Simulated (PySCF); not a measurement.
Run record: excited-state job, `O=C([O-])c1ccc(Br)s1`.

Computed with TDDFT wB97X-D/def2-SVPD, vertical, gas phase, core orbitals frozen in the response (PySCF 2.14.0, density-fitted response routines). Geometry: GFN2-xTB. The input is one job of a driver script: a line of settings, then coordinates in Å.

Input:
```
{"job": {"kind": "uv", "xc": "wB97X-D", "basis": "def2-SVPD", "nstates": 8, "ntriplets": 3}, "charge": -1, "multiplicity": 1}
O     -3.084784     0.420581     0.120863
C     -2.230797    -0.447736    -0.037441
O     -2.325807    -1.675069    -0.239263
C     -0.747667    -0.058740     0.001808
C      0.039991     1.037722     0.169496
C      1.420827     0.739158     0.096093
C      1.616918    -0.587296    -0.127376
Br     3.305396    -1.408368    -0.298531
S      0.149167    -1.504970    -0.253581
H     -0.351920     2.025171     0.338662
H      2.214100     1.462217     0.203305
```

Problem. What does the run print?

Solution. 
```
coarse grid: 54856 points
cycle   1  E = -3313.5840114894  dE =  9.826e-01  |g| = 1.127e+00  |ddm| = 7.358e+00
cycle   2  E = -3313.3431529800  dE =  2.409e-01  |g| = 1.633e+00  |ddm| = 4.825e+00
cycle   3  E = -3313.8601932730  dE = -5.170e-01  |g| = 8.639e-02  |ddm| = 3.429e+00
cycle   4  E = -3313.8619736479  dE = -1.780e-03  |g| = 6.411e-02  |ddm| = 4.015e-01
cycle   5  E = -3313.8630260311  dE = -1.052e-03  |g| = 1.986e-02  |ddm| = 2.530e-01
cycle   6  E = -3313.8631425148  dE = -1.165e-04  |g| = 9.013e-03  |ddm| = 5.353e-02
cycle   7  E = -3313.8631693027  dE = -2.679e-05  |g| = 2.906e-03  |ddm| = 2.762e-02
cycle   8  E = -3313.8631735465  dE = -4.244e-06  |g| = 1.676e-03  |ddm| = 1.129e-02
final grid: 114024 points
cycle   9  E = -3313.8628544021  dE = -1.999e-06  |g| = 2.466e-03  |ddm| = 2.986e-02
cycle  10  E = -3313.8628531034  dE =  1.299e-06  |g| = 3.779e-03  |ddm| = 8.690e-03
cycle  11  E = -3313.8628557072  dE = -2.604e-06  |g| = 2.547e-04  |ddm| = 4.388e-03
cycle  12  E = -3313.8628557369  dE = -2.969e-08  |g| = 1.360e-04  |ddm| = 8.682e-04
cycle  13  E = -3313.8628557507  dE = -1.380e-08  |g| = 5.651e-05  |ddm| = 7.524e-04
cycle  14  E = -3313.8628557523  dE = -1.630e-09  |g| = 2.358e-05  |ddm| = 2.265e-04
cycle  15  E = -3313.8628557526  dE = -2.815e-10  |g| = 6.281e-06  |ddm| = 1.148e-04
converged SCF energy = -3313.8628557526

Static polarisability (au): isotropic 113.186, principal 69.625 112.786 157.146

Singlet excitations
state   eV       nm        f      main configurations
  1   4.4262    280.1   0.00002   H->L+1 0.83
  2   4.5628    271.7   0.00021   H-1->L+1 0.86
  3   4.9521    250.4   0.00132   H-2->L 0.35, H-3->L 0.24, H-2->L+2 0.11
  4   5.0033    247.8   0.08997   H-2->L+1 0.90
  5   5.2123    237.9   0.09422   H-3->L+1 0.84
  6   5.8073    213.5   0.00665   H-2->L+2 0.45, H-3->L+2 0.25, H-3->L 0.08
  7   5.8216    213.0   0.07362   H-4->L+1 0.76
  8   5.9515    208.3   0.00003   H-4->L 0.32, H-3->L 0.14, H-4->L+2 0.14

Triplet excitations (Tamm-Dancoff, eV): 3.4804 4.2214 4.3001
```

The SCF starts on a coarse grid where the log names one; the energy can jump when the final grid takes over, and dE then counts from the start density on the new grid. H and L stand for HOMO and LUMO; the number after each pair is its weight.

Problem. Give S1 in cm⁻¹ and kJ/mol.

Solution. 4.4262 eV × 8065.54 = 35700 cm⁻¹; × 96.485 = 427.1 kJ/mol.

Summary of the converged run: HOMO -4.46 eV, LUMO 3.98 eV; lowest singlet 4.43 eV; lowest triplet 3.48 eV (Tamm–Dancoff); mean polarisability 113.2 au.

 Relativistic effects, spin–orbit coupling among them, are left out although an element past zinc is present.

Problem. How long does this job take on an Arm Neoverse V1 with one thread (shared host)?

Solution. About 61 s.
Labels such as C1 count atoms from 1, the log's own numbers from 0.

The pairwise dispersion term of wB97X-D wasn't added to the energies; at a given geometry it leaves orbitals and properties as they are.
